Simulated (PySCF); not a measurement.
Bonds: Zr1-C2 2.493 Å, Zr1-C4 2.501 Å, Zr1-C5 2.495 Å, Zr1-C6 2.496 Å, Zr1-C7 2.501 Å, Zr1-Cl12 2.353 Å, Zr1-Cl13 2.350 Å, Zr1-Cl14 2.351 Å, C2-I3 2.077 Å, C2-C4 1.418 Å, C2-C7 1.418 Å, C4-C5 1.415 Å, C5-C6 1.417 Å, C6-C7 1.415 Å. C4 carries H8; C5 carries H9; C6 carries H10; C7 carries H11.

Geometry: PBE0-D3(BJ)/def2-SVP; GIAO absolute shieldings from PySCF, gas phase, scalar relativity only through the core potential, averaged over equivalent atoms.

At PBE0/pcSseg-1 (def2-TZVP on I, def2-TZVP on Zr) (267 basis functions, 110 s wall time on 1 thread of an Arm Neoverse V1, shared host):
```
         atoms  σ (ppm)
         C4/C7     56.4
         C5/C6     62.4
            C2     65.5
        H8/H11    24.46
        H9/H10    24.65
Cl12/Cl13/Cl14    472.2
```

Predict the values at KT2/pcSseg-1 (def2-TZVP on I, def2-TZVP on Zr) on the same geometry.

Results:


| atoms | σ at KT2/pcSseg-1 (def2-TZVP on I, def2-TZVP on Zr) | change |
| --- | --- | --- |
| C4/C7 | 64.5 | +8.1 |
| C5/C6 | 70.4 | +8.0 |
| C2 | 72.7 | +7.2 |
| H8/H11 | 24.61 | +0.15 |
| H9/H10 | 24.73 | +0.08 |
| Cl12/Cl13/Cl14 | 436.5 | -35.7 |

The largest change is at Cl12/Cl13/Cl14 (chlorine bonded to Zr). Cost: 267 basis functions, 110 s wall time on 1 thread of an Arm Neoverse V1, shared host. The order of the carbon signals is the same at both levels.

I, Zr is described by an effective core potential, so it has no shielding of its own here; spin–orbit effects on the atoms bonded to it, which can be large, are absent, and the values of these neighbours are rough. The averaged Cl atoms aren't alike in the static structure (σ from 446 to 486 ppm); the average presumes fast exchange among these sites.
